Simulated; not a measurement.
Question: Name a neutral molecule of C, N, Si and H with LUMO energy (ωB97M-V/def2-TZVPP) between 1.35 and 1.65 eV and HOMO energy (ωB97M-V/def2-TZVPP) between -9.40 and -9.10 eV (PBE0-D4/def2-TZVP geometry).

Answer: `C/C=N\[SiH3]` (1.58 eV, -9.22 eV); `C1=NC[SiH2]1` (1.41 eV, -9.16 eV); `C1=N[SiH2]N1` (1.51 eV, -9.40 eV); `NC1N[SiH2]1` (1.53 eV, -9.11 eV); `C=N[SiH2]N` (1.40 eV, -9.29 eV); `C/N=C(\C)[SiH3]` (1.58 eV, -9.16 eV). Other molecules can fit too; these were computed, each in one conformer that needn't be the lowest.

Wall-clock times of runs on species here: PBE0-D4/def2-TZVP vibrational analysis (5 runs), 78 s to 2.7 min each. They ran on 2 threads of various Arm Neoverse and Intel Xeon processors. Shared hosts; development build.
